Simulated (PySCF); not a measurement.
Values are calculated unless marked as measured or tabulated.
# C2H8FSi2

C2H8FSi2 is a small molecule (built as: Si site whose three back bonds go to CH3, CH2SiH3, F), neutral, doublet. The structure, one conformer, was relaxed in the gas phase by PBE0-D3(BJ)/def2-SVP. No frequency run checks that it is a minimum.

SMILES: C[Si](F)C[SiH3]

```xyz
13

Si   -1.334   -0.610    0.217
C    -1.429    0.175   -1.483
C    -0.019    0.182    1.298
Si    1.728    0.128    0.582
F    -0.909   -2.180    0.009
H    -0.463    0.084   -2.008
H    -1.677    1.245   -1.399
H    -2.202   -0.309   -2.098
H    -0.301    1.234    1.478
H    -0.012   -0.320    2.281
H     2.721    0.683    1.553
H     1.788    0.944   -0.670
H     2.111   -1.276    0.250
```
Atom numbers follow the order of the file, from 1.

EPR values by unrestricted B3LYP, IGLO-III on C F Si, pcH-1 on H.

Question: Predict g and the largest hyperfine couplings. Where does the spin sit?

Answer: g = 2.0011, 2.0021, 2.0041. The spin sits on Si1 (84 %, bonded to 2 C + 1 F) by Mulliken populations.
```
atom  isotope  isotropic (MHz)  dipolar, principal values (MHz)
 Si1     29Si           -660.7               -145.3, 72.6, 72.7
  F5      19F            172.6            -106.8, -102.5, 209.2
  C2      13C             63.8                 -7.1, -6.4, 13.5
  C3      13C             48.1                 -7.1, -6.6, 13.7
  H6       1H             49.4                  -4.7, -0.2, 4.9
 Si4     29Si            -33.9                   -9.0, 4.1, 4.9
```

Question: How do the isotropic couplings move with BHandHLYP?

Answer: Si1 -660.7 to -697.0 MHz, F5 172.6 to 200.2 MHz, C2 63.8 to 65.2 MHz, C3 48.1 to 49.6 MHz.

Of two timed runs behind this (inputs of 13 atoms), the shorter took 53 s of wall time and the longer 59 s, on one thread of Arm Neoverse V1. The hosts were shared with other jobs.
